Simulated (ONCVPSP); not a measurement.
## Building the ONCV potential for iron (BLYP, scalar-relativistic).

```
Element                 : iron (Fe)
Generator               : ONCVPSP 4.0.1
Type                    : optimised norm-conserving Vanderbilt (ONCV)
Functional              : BLYP
Relativity              : scalar-relativistic
Frozen core             : [Ne]
Valence charge          : 16
Reference configuration : 3s2 3p6 3d6 (charge +2)
Partial waves           : 3s: rc 0.85 bohr, ncon 4, nbas 8, qcut 8.7 1/bohr, 2 projectors, debl 2.3 Ha; 3p: rc 0.95 bohr, ncon 4, nbas 7, qcut 8.7 1/bohr, 3 projectors, debl 4.8 Ha; 3d: rc 1.30 bohr, ncon 4, nbas 9, qcut 12.9 1/bohr, 2 projectors, debl 0.9 Ha
Local potential         : polynomial inside 0.70 bohr (lpopt 5, dvloc0 0 Ha)
Core correction         : polynomial model core, fcfact 0.65
```

In the s channel the program set the typed energies aside and used -4.127, 0.250 Ha. In the d channel the program set the typed energies aside and used -0.946, 0.250 Ha.

All-electron outer shells of the reference configuration (BLYP, scalar-relativistic, ld1.x):

```csv
shell,level (eV),outermost node (bohr),outermost maximum (bohr)
3s,-112.31,0.33,0.70
3p,-78.43,0.30,0.72
3d,-25.74,–,0.71
```

Calculated quality:

| Item | Value |
| --- | --- |
| Cutoffs needed | 191 Ha and 243 Ha (the cutoffs (Ha) at which the residual kinetic energy of the hardest occupied pseudo-wave falls to 1 and 0.1 mHa per electron) |
| Ghost test | no bound ghost flagged; no localised positive-energy state flagged |
| Largest excitation error | +20 meV (all-electron minus pseudo) for 3s2 3p6 3d5, out of 4 test configurations |
| rms error of d²Exc/dni dnj | 2.24 mHa without and 1.71 mHa with the model core |

Generation and tests took about 4.6 s on one core of a shared server CPU.
